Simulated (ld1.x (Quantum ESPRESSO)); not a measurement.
## PW91 PAW dataset for zinc (Zn), scalar-relativistic all-electron reference.

ld1.x (Quantum ESPRESSO) 7.5 was run on this input:

```
&input
   title='Zn', zed=30., rel=1, dft='PW91', iswitch=3,
   config='[Ar] 3d10 4s1.5 4p0',
   nld=3, rlderiv=1.30, eminld=-12.0, emaxld=5.0, deld=0.04
 /
 &inputp
   pseudotype=3, lpaw=.true., tm=.true., lloc=-1, rcloc=1.00,
   nlcc=.true., new_core_ps=.true., rcore=0.65,
   which_augfun='BESSEL', rmatch_augfun=0.90,
   file_pseudopw='Zn.UPF', file_wfcaegen='ae.wfc', file_wfcncgen='nc.wfc', file_beta='beta', file_chi='chi', file_wfcusgen='us.wfc'
 /
6
3S  1  0   2.00   0.00  1.10  1.20  0.0
4S  2  0   1.50   0.00  1.10  1.20  0.0
3P  2  1   6.00   0.00  1.00  1.05  0.0
4P  3  1   0.00   0.00  1.00  1.05  0.0
3D  3  2  10.00   0.00  0.95  1.20  0.0
3D  3  2   0.00   2.10  0.95  1.20  0.0
 &test
   configts(1)='3s2 3p6 3d10 4s1.5 4p0'
 /
```

Command:

```bash
ld1.x < Zn.in > Zn.out
```

The program printed (shortened: banner, matrices, multipoles, cross overlaps and the repeated all-electron block are left out):

```
Program LD1 v.7.5
     --------------------------- All-electron run ----------------------------

     Zn
     scalar relativistic calculation

     atomic number is 30.00
     dft =PW91   lsd =0 sic =0 latt =0  beta=0.20 tr2=1.0E-14
     Exchange-correlation= PW91
                           (   1   4   2   2   0   0   0)
     mesh =1201 r(mesh) =  99.36527 a.u. xmin = -7.00 dx = 0.01250
     1 Ry =  13.60569312 eV, c = 137.03599908

     n l     nl                  e(Ry)          e(Ha)          e(eV)
     1 0     1S 1( 2.00)      -700.6119      -350.3060     -9532.3112
     2 0     2S 1( 2.00)       -85.4892       -42.7446     -1163.1397
     2 1     2P 1( 6.00)       -74.1632       -37.0816     -1009.0411
     3 0     3S 1( 2.00)        -9.8388        -4.9194      -133.8641
     3 1     3P 1( 6.00)        -6.4749        -3.2374       -88.0953
     3 2     3D 1(10.00)        -1.0905        -0.5453       -14.8375
     4 0     4S 1( 1.50)        -0.7288        -0.3644        -9.9160
     4 1     4P 1( 0.00)        -0.3165        -0.1582        -4.3059

     final scf error:  1.5E-15 reached in  26 iterations

     Etot =   -3592.607617 Ry,   -1796.303808 Ha,  -48879.916745 eV

     Ekin =    3649.756508 Ry,    1824.878254 Ha,   49657.467020 eV
     Encl =   -8646.527927 Ry,   -4323.263963 Ha, -117642.005553 eV
     Eh   =    1547.863980 Ry,     773.931990 Ha,   21059.762301 eV
     Exc  =    -143.700177 Ry,     -71.850089 Ha,   -1955.140513 eV

     normalization and overlap integrals

     s(1S/1S) =  1.000000  <r> =   0.0503  <r2> =    0.0034  r(max) =   0.0329
     s(2S/2S) =  1.000000  <r> =   0.2262  <r2> =    0.0604  r(max) =   0.1894
     s(2P/2P) =  1.000000  <r> =   0.1982  <r2> =    0.0482  r(max) =   0.1513
     s(3S/3S) =  1.000000  <r> =   0.6812  <r2> =    0.5364  r(max) =   0.5908
     s(3P/3P) =  1.000000  <r> =   0.7134  <r2> =    0.6018  r(max) =   0.5908
     s(3D/3D) =  1.000000  <r> =   0.9043  <r2> =    1.1042  r(max) =   0.5691
     s(4S/4S) =  1.000000  <r> =   2.5087  <r2> =    7.3215  r(max) =   2.0366
     s(4P/4P) =  1.000000  <r> =   3.5472  <r2> =   14.8905  r(max) =   2.7492

     ------------------------ End of All-electron run ------------------------

     --------------------- Generating PAW atomic setup --------------------

      Generating local potential from pseudized AE potential:
      Matching radius rcloc =   1.0000

      Local pseudo, rcloc= 0.999 Estimated cut-off energy=    24.77 Ry

      Computing core charge for nlcc:

       r > 0.65 : true rho core
      Core charge pseudized with two Bessel functions
      Integrated core pseudo-charge :   0.56
      Wfc-us  3S rcutus= 1.190  Estimated cut-off energy=    38.68 Ry
      Wfc-us  4S rcutus= 1.190  Estimated cut-off energy=    79.50 Ry
      Wfc-us  3P rcutus= 1.050  Estimated cut-off energy=    75.03 Ry
      Wfc-us  4P rcutus= 1.050  Estimated cut-off energy=   133.11 Ry
      Wfc-us  3D rcutus= 1.190  Estimated cut-off energy=    81.84 Ry
      Wfc-us  3D rcutus= 1.190  Estimated cut-off energy=   139.16 Ry

     Required augmentation: BESSEL   radius:    0.900000
     Suggested rho cutoff for augmentation: 121.56 Ry

     Estimated PAW energy = -550.428752 Ryd

     ------------------- End of pseudopotential generation -------------------

     Computing logarithmic derivative in   1.30679
     Computing logarithmic derivative in   1.30679
     Computing the partial wave expansion
     R is outside the sphere for l=    0 j= 0.00
     R is outside the sphere for l=    0 j= 0.00
     R is outside the sphere for l=    1 j= 0.00
     R is outside the sphere for l=    1 j= 0.00
     R is outside the sphere for l=    2 j= 0.00
     R is outside the sphere for l=    2 j= 0.00

     ---------------------- Testing the pseudopotential ----------------------

     Zn
     scalar relativistic calculation

     atomic number is 30.00   valence charge is 20.00
     dft = SLA  PW   GGX  GGC   lsd =0 sic =0 latt =0  beta=0.20 tr2=1.0E-14
     mesh =1201 r(mesh) =  99.36527 xmin = -7.00 dx = 0.01250

     n l     nl             e AE (Ry)        e PS (Ry)    De AE-PS (Ry)
     1 0     3S   1( 2.00)       -9.83883       -9.83880       -0.00003
     2 1     3P   1( 6.00)       -6.47489       -6.47486       -0.00003
     3 2     3D   1(10.00)       -1.09054       -1.09050       -0.00004
     2 0     4S   1( 1.50)       -0.72881       -0.72881       -0.00000
     3 1     4P   1( 0.00)       -0.31648       -0.31647       -0.00001

     eps = 9.5E-15  iter =  7

     Etot =   -3592.607617 Ry,   -1796.303808 Ha,  -48879.916745 eV
     Etotps =  -550.428634 Ry,    -275.214317 Ha,   -7488.963076 eV

     Ekin =     502.674113 Ry,     251.337057 Ha,    6839.229723 eV
     Encl =   -1305.520794 Ry,    -652.760397 Ha,  -17762.515285 eV
     Ehrt =     396.118347 Ry,     198.059174 Ha,    5389.464672 eV
     Ecxc =    -143.700300 Ry,     -71.850150 Ha,   -1955.142186 eV
     (Ecc =      -1.035317 Ry,      -0.517658 Ha,     -14.086200 eV)

     ---------------------- End of pseudopotential test ----------------------
```

Generation and configuration tests took about 2.8 s on one core of a shared server CPU.

Transferability test of the new file with ld1.x, input:

```
&input
   title='Zn', zed=30., rel=1, dft='PW91', iswitch=2,
   config='[Ar] 3d10 4s1.5 4p0'
 /
 &test
   file_pseudo='Zn.UPF', nconf=8,
   configts(1)='3s2 3p6 3d10 4s1.5 4p0',
   configts(2)='3s2 3p6 3d10 4s2 4p0',
   configts(3)='3s2 3p6 3d10 4s1 4p0',
   configts(4)='3s2 3p6 3d10 4s0 4p0',
   configts(5)='3s2 3p6 3d9 4s0 4p0',
   configts(6)='3s2 3p6 3d10 4s0 4p1',
   configts(7)='3s2 3p6 3d9 4s2 4p0',
   configts(8)='3s2 3p6 3d8 4s0 4p0'
 /
```

```bash
ld1.x < Zn.test.in > Zn.test.out
```

Pseudopotential blocks of its output, shortened (energy terms left out):

```
     ---------------------- Testing the pseudopotential ----------------------

     n l     nl             e AE (Ry)        e PS (Ry)    De AE-PS (Ry)
     1 0     3S   1( 2.00)       -9.83883       -9.83880       -0.00003
     2 1     3P   1( 6.00)       -6.47489       -6.47486       -0.00003
     3 2     3D   1(10.00)       -1.09054       -1.09050       -0.00004
     2 0     4S   1( 1.50)       -0.72881       -0.72881       -0.00000
     3 1     4P   1( 0.00)       -0.31648       -0.31647       -0.00001

     eps = 4.6E-15  iter =  9

     Etot =   -3592.607617 Ry,   -1796.303808 Ha,  -48879.916746 eV
     Etotps =  -550.428633 Ry,    -275.214316 Ha,   -7488.963066 eV

     ---------------------- End of pseudopotential test ----------------------

          ---------------------- Testing the pseudopotential ----------------------

     n l     nl             e AE (Ry)        e PS (Ry)    De AE-PS (Ry)
     1 0     3S   1( 2.00)       -9.49858       -9.49855       -0.00003
     2 1     3P   1( 6.00)       -6.13412       -6.13406       -0.00006
     3 2     3D   1(10.00)       -0.75153       -0.75150       -0.00003
     2 0     4S   1( 2.00)       -0.44436       -0.44435       -0.00001
     3 1     4P   1( 0.00)       -0.08619       -0.08618       -0.00001

     eps = 2.5E-15  iter = 17

     Etot =   -3592.899891 Ry,   -1796.449945 Ha,  -48883.893332 eV
     Etotps =  -550.720938 Ry,    -275.360469 Ha,   -7492.940080 eV
     dEtot_ae =      -0.292274 Ry
     dEtot_ps =      -0.292305 Ry,   Delta E=       0.000031 Ry

     ---------------------- End of pseudopotential test ----------------------

          ---------------------- Testing the pseudopotential ----------------------

     n l     nl             e AE (Ry)        e PS (Ry)    De AE-PS (Ry)
     1 0     3S   1( 2.00)      -10.21078      -10.21074       -0.00004
     2 1     3P   1( 6.00)       -6.84737       -6.84738        0.00001
     3 2     3D   1(10.00)       -1.46016       -1.46012       -0.00004
     2 0     4S   1( 1.00)       -1.03419       -1.03419       -0.00000
     3 1     4P   1( 0.00)       -0.57641       -0.57641       -0.00000

     eps = 4.1E-15  iter = 17

     Etot =   -3592.167691 Ry,   -1796.083845 Ha,  -48873.931244 eV
     Etotps =  -549.988662 Ry,    -274.994331 Ha,   -7482.976955 eV
     dEtot_ae =       0.439926 Ry
     dEtot_ps =       0.439971 Ry,   Delta E=      -0.000045 Ry

     ---------------------- End of pseudopotential test ----------------------

          ---------------------- Testing the pseudopotential ----------------------

     n l     nl             e AE (Ry)        e PS (Ry)    De AE-PS (Ry)
     1 0     3S   1( 2.00)      -11.03569      -11.03556       -0.00013
     2 1     3P   1( 6.00)       -7.67306       -7.67314        0.00008
     3 2     3D   1(10.00)       -2.27617       -2.27605       -0.00012
     2 0     4S   1( 0.00)       -1.70104       -1.70102       -0.00002
     3 1     4P   1( 0.00)       -1.16265       -1.16270        0.00005

     eps = 1.6E-15  iter = 12

     Etot =   -3590.807103 Ry,   -1795.403551 Ha,  -48855.419505 eV
     Etotps =  -548.627943 Ry,    -274.313972 Ha,   -7464.463431 eV
     dEtot_ae =       1.800514 Ry
     dEtot_ps =       1.800690 Ry,   Delta E=      -0.000176 Ry

     ---------------------- End of pseudopotential test ----------------------

          ---------------------- Testing the pseudopotential ----------------------

     n l     nl             e AE (Ry)        e PS (Ry)    De AE-PS (Ry)
     1 0     3S   1( 2.00)      -12.57741      -12.57672       -0.00069
     2 1     3P   1( 6.00)       -9.19946       -9.19932       -0.00014
     3 2     3D   1( 9.00)       -3.73688       -3.73646       -0.00042
     2 0     4S   1( 0.00)       -2.62570       -2.62532       -0.00038
     3 1     4P   1( 0.00)       -1.97405       -1.97450        0.00045

     eps = 7.5E-15  iter = 17

     Etot =   -3587.819193 Ry,   -1793.909597 Ha,  -48814.766922 eV
     Etotps =  -545.640034 Ry,    -272.820017 Ha,   -7423.810854 eV
     dEtot_ae =       4.788424 Ry
     dEtot_ps =       4.788599 Ry,   Delta E=      -0.000176 Ry

     ---------------------- End of pseudopotential test ----------------------

          ---------------------- Testing the pseudopotential ----------------------

     n l     nl             e AE (Ry)        e PS (Ry)    De AE-PS (Ry)
     1 0     3S   1( 2.00)      -10.34614      -10.34587       -0.00026
     2 1     3P   1( 6.00)       -6.98288       -6.98287       -0.00002
     3 2     3D   1(10.00)       -1.59116       -1.59098       -0.00019
     2 0     4S   1( 0.00)       -1.11591       -1.11585       -0.00007
     3 1     4P   1( 1.00)       -0.64086       -0.64086        0.00000

     eps = 9.6E-15  iter = 33

     Etot =   -3591.700690 Ry,   -1795.850345 Ha,  -48867.577374 eV
     Etotps =  -549.521652 Ry,    -274.760826 Ha,   -7476.622958 eV
     dEtot_ae =       0.906927 Ry
     dEtot_ps =       0.906981 Ry,   Delta E=      -0.000054 Ry

     ---------------------- End of pseudopotential test ----------------------

          ---------------------- Testing the pseudopotential ----------------------

     n l     nl             e AE (Ry)        e PS (Ry)    De AE-PS (Ry)
     1 0     3S   1( 2.00)      -10.75927      -10.75927       -0.00000
     2 1     3P   1( 6.00)       -7.38229       -7.38232        0.00003
     3 2     3D   1( 9.00)       -1.94197       -1.94209        0.00012
     2 0     4S   1( 2.00)       -1.17473       -1.17468       -0.00005
     3 1     4P   1( 0.00)       -0.66532       -0.66537        0.00005

     eps = 8.8E-15  iter = 23

     Etot =   -3591.577055 Ry,   -1795.788527 Ha,  -48865.895236 eV
     Etotps =  -549.397937 Ry,    -274.698968 Ha,   -7474.939732 eV
     dEtot_ae =       1.030562 Ry
     dEtot_ps =       1.030696 Ry,   Delta E=      -0.000134 Ry

     ---------------------- End of pseudopotential test ----------------------

          ---------------------- Testing the pseudopotential ----------------------

     n l     nl             e AE (Ry)        e PS (Ry)    De AE-PS (Ry)
     1 0     3S   1( 2.00)      -14.32016      -14.31880       -0.00137
     2 1     3P   1( 6.00)      -10.92312      -10.92295       -0.00017
     3 2     3D   1( 8.00)       -5.40102       -5.40034       -0.00067
     2 0     4S   1( 0.00)       -3.65848       -3.65709       -0.00139
     3 1     4P   1( 0.00)       -2.90480       -2.90718        0.00238

     eps = 9.1E-15  iter = 24

     Etot =   -3583.266362 Ry,   -1791.633181 Ha,  -48752.822503 eV
     Etotps =  -541.087346 Ry,    -270.543673 Ha,   -7361.868382 eV
     dEtot_ae =       9.341255 Ry
     dEtot_ps =       9.341287 Ry,   Delta E=      -0.000032 Ry

     ---------------------- End of pseudopotential test ----------------------
```
